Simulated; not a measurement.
Two structures of CH5Cl3Si, singlet, reached by relaxing down either side of one saddle point (PBE0-D4/def2-TZVP). Energies are electronic, without zero-point energy. Program: an electronic-structure code. Basis: def2-TZVPP and def2-QZVPP. Cores are frozen in the correlated methods. Extrapolation: Hartree–Fock as exp(−7.88 √X), correlation as X^−2.97. First:

| atom | x (Å) | y (Å) | z (Å) |
| --- | --- | --- | --- |
| Si1 | -1.3267 | 1.3751 | 0.2374 |
| H2 | -1.5267 | 0.0050 | 0.7265 |
| Cl3 | -1.0820 | 1.3505 | -1.7778 |
| Cl4 | -2.9506 | 2.5012 | 0.7039 |
| Cl5 | 0.3210 | 2.1763 | 1.1112 |
| H6 | 0.3469 | -1.9682 | -0.3379 |
| C7 | 1.3122 | -1.4809 | -0.1999 |
| H8 | 1.4293 | -0.6893 | -0.9395 |
| H9 | 2.1075 | -2.2150 | -0.3257 |
| H10 | 1.3691 | -1.0548 | 0.8016 |

Second:

| atom | x (Å) | y (Å) | z (Å) |
| --- | --- | --- | --- |
| Si1 | 0.1027 | 1.1057 | 0.2177 |
| H2 | -2.1588 | -1.4833 | -1.0413 |
| Cl3 | -0.7663 | 1.3809 | -1.6077 |
| Cl4 | -1.3762 | 0.9720 | 1.6138 |
| Cl5 | 1.2330 | 2.7497 | 0.6378 |
| H6 | -2.2219 | -2.1436 | -0.6983 |
| C7 | 1.1396 | -0.4147 | 0.2192 |
| H8 | 1.9265 | -0.3301 | -0.5330 |
| H9 | 0.5220 | -1.2856 | -0.0085 |
| H10 | 1.5994 | -0.5511 | 1.2001 |

Task: Which bonds change from the first to the second?

Result: SiHCl₃ ([Cl][SiH]([Cl])[Cl]) + CH₄ → CH₃Cl₃Si ([CH3][Si]([Cl])([Cl])[Cl]) + H₂; bonds formed: Si1–C7, H2–H6; bonds broken: Si1–H2, H6–C7.

Task: Give the saddle point's structure and its height above each. (To be estimated.)

Result: Computed: 3.334 eV above the first and 3.221 eV above the second (CCSD(T) at an estimated basis limit (MP2 extrapolated from triple and quadruple zeta, plus CCSD(T) − MP2 in triple zeta)).
| atom | x (Å) | y (Å) | z (Å) |
| --- | --- | --- | --- |
| Si1 | -0.6016 | 0.7067 | -0.0323 |
| H2 | -1.5043 | -0.5823 | -0.4370 |
| Cl3 | -1.0034 | 1.4360 | -1.9067 |
| Cl4 | -1.8272 | 0.9103 | 1.6000 |
| Cl5 | 0.8464 | 2.1257 | 0.5218 |
| H6 | -0.4125 | -0.8760 | -0.2270 |
| C7 | 0.8904 | -0.7966 | 0.0864 |
| H8 | 1.6090 | -0.3905 | -0.6227 |
| H9 | 0.7959 | -1.8774 | -0.1006 |
| H10 | 1.2074 | -0.6558 | 1.1179 |

No T1 diagnostic of these runs exceeds 0.010.

Labels in which every atom is bracketed show which atoms are joined, not bond orders.

For scale, one of the runs: CCSD(T)/def2-TZVPP, 269 basis functions, launched by `dft run in.yaml --threads 8 --pin off --events-out ev --progress --plain --max-ram 19148MiB`. Hardware: 8 CPU threads of an Intel Xeon, shared host. Wall time 2.5 min; peak host memory 6.3 GiB.
